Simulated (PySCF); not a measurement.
A calculated (r2SCAN0, PySCF 2.14, aug-cc-pVTZ-X2C, the spin-free X2C one-electron Hamiltonian (Gaussian nucleus)) atom or ion has these occupied shells.

```csv
shell,electrons,orbital energy (eV),"rms radius, mean of both spins (bohr)"
1s α,1,-103958.4,0.0163
1s β,1,-103958.4,0.0163
2s α,1,-19171.9,0.0661
2s β,1,-19171.9,0.0661
2p α,3,-16271.1,0.0617
2p β,3,-16271.1,0.0617
3s α,1,-4791.1,0.168
3s β,1,-4791.1,0.168
3p α,3,-3966.4,0.173
3p β,3,-3966.4,0.173
3d α,5,-3148.7,0.158
3d β,5,-3148.7,0.158
4s α,1,-1196.7,0.365
4s β,1,-1196.7,0.365
4p α,3,-923.21,0.391
4p β,3,-923.20,0.391
4d α,5,-614.77,0.412
4d β,5,-614.76,0.412
4f α,7,-287.83,0.420
4f β,7,-287.82,0.420
5s α,1,-257.72,0.778
5s β,1,-257.69,0.778
5p α,3,-174.91,0.874
5p β,3,-174.88,0.874
5d α,5,-79.076,1.06
5d β,5,-79.033,1.06
6s α,1,-43.639,1.79
6s β,1,-43.555,1.79
6p α,3,-24.203,2.20
6p β,3,-24.117,2.20
7s α,1,-8.545,4.58
```

Task: Name the element and its charge.

Result: Ra⁺ (radium, charge +1), in [Rn] 7s1, 2S determinant.
